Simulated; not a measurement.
Total energies of [RuCp(C5H4F)]+ (C10H9FRu⁺) from the program at PBE0-D4/def2-TZVP, gas phase (1 Eh = 27.2114 eV = 2625.5 kJ/mol). The reference geometry is relaxed at r2SCAN-D4/def2-SVP.

```csv
state,geometry,energy (Eh)
charge 1 doublet,reference,-580.66068
charge 2 triplet,reference,-580.19345
charge 0 singlet,reference,-580.91258
charge 1 quartet,relaxed at r2SCAN-D4/def2-SVP,-580.58853
```

In the def2 sets Ru takes a core potential; there is no spin–orbit coupling.

Work out the vertical ionisation energy to the triplet.

E(charge 2 triplet) − E(charge 1 doublet) = -580.19345 − (-580.66068) = 0.46723 Eh = 12.71 eV. For comparison, −ε of the highest occupied level of the spin that leaves is 11.37 eV at this level, 1.34 eV less.

Work out the vertical electron affinity, to the singlet.

E(charge 1 doublet) − E(charge 0 singlet) = -580.66068 − (-580.91258) = 0.25190 Eh = 6.85 eV.

Give the fundamental gap IE − EA, the Mulliken electronegativity (IE + EA)/2 and the hardness (IE − EA)/2.

From the values in Eh: IE − EA = 0.46723 − 0.25190 = 0.21533 Eh = 5.86 eV; (IE + EA)/2 = 9.78 eV; (IE − EA)/2 = 2.93 eV.

Which of the charge 1 states is lowest, and how far above it are the others?

The doublet. quartet: -580.58853 − (-580.66068) = 0.07215 Eh = 189.4 kJ/mol. A sextet, which d5 allows, wasn't run and may lie lower.

Run times: 4 timed runs behind this (PBE0-D4/def2-TZVP single point; inputs of 21 atoms) took 16 to 85 s of wall time each, on 4 threads of Intel Xeon Platinum 8488C. Launch command: `dft run in.yaml --threads 4 --pin off --events-out ev --progress --plain --max-ram 6963MiB`. The hosts were shared with other jobs. The program was a development build.
